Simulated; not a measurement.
Results of a calculation; reference values are marked as such.
Problem. Isoelectronic series with 12 electrons, each ion in its NIST ground configuration. Code: a radial shooting solver on a logarithmic mesh with Libxc functionals. Model: Dirac Kohn-Sham, LDA (Slater exchange, Perdew-Wang correlation), spin-unpolarised, spherical densities, finite nucleus; Fermi nuclear charge, rms radius of each element as measured or else 0.836 A^(1/3) + 0.57 fm. Total energies (hartree) and orbital eigenvalues (eV):

| ion | configuration | E (hartree) | 3s1/2 | 2p3/2 | 2p1/2 | 2s1/2 |
|---|---|---|---|---|---|---|
| Hf60+ | [Ne] 3s2 | -10900.2767 | -6509.067 | -14211.84 | -15441.83 | -15863.37 |
| Ta61+ | [Ne] 3s2 | -11239.9698 | -6732.450 | -14662.95 | -15973.51 | -16403.96 |
| W62+ | [Ne] 3s2 | -11586.1176 | -6960.451 | -15121.37 | -16516.80 | -16956.27 |
| Re63+ | [Ne] 3s2 | -11938.8304 | -7193.146 | -15587.10 | -17071.93 | -17520.56 |
| Ir65+ | [Ne] 3s2 | -12664.2917 | -7672.884 | -16540.60 | -18218.54 | -18685.87 |
| Pt66+ | [Ne] 3s2 | -13037.2473 | -7920.077 | -17028.40 | -18810.51 | -19287.36 |
| Au67+ | [Ne] 3s2 | -13417.1845 | -8172.267 | -17523.59 | -19415.26 | -19901.79 |
| Hg68+ | [Ne] 3s2 | -13804.1778 | -8429.518 | -18026.18 | -20033.03 | -20529.35 |
| Tl69+ | [Ne] 3s2 | -14198.3907 | -8691.939 | -18536.21 | -20664.12 | -21170.38 |
| Pb70+ | [Ne] 3s2 | -14599.9011 | -8959.598 | -19053.68 | -21308.81 | -21825.11 |
| Bi71+ | [Ne] 3s2 | -15008.8670 | -9232.602 | -19578.62 | -21967.40 | -22493.87 |
| Po72+ | [Ne] 3s2 | -15425.3683 | -9511.022 | -20111.04 | -22640.20 | -23176.89 |
| At73+ | [Ne] 3s2 | -15849.7284 | -9795.049 | -20650.96 | -23327.55 | -23874.82 |

Estimate the row of Os64+ ([Ne] 3s2).

Solution. E (hartree) -12298.1598; 3s1/2 -7430.587; 2p3/2 -16060.17; 2p1/2 -17639.09; 2s1/2 -18096.97.

Run times: 14 timed runs behind this needed 0.03 to 0.04 s of wall time each (median 0.03 s), on one thread (processor not recorded).
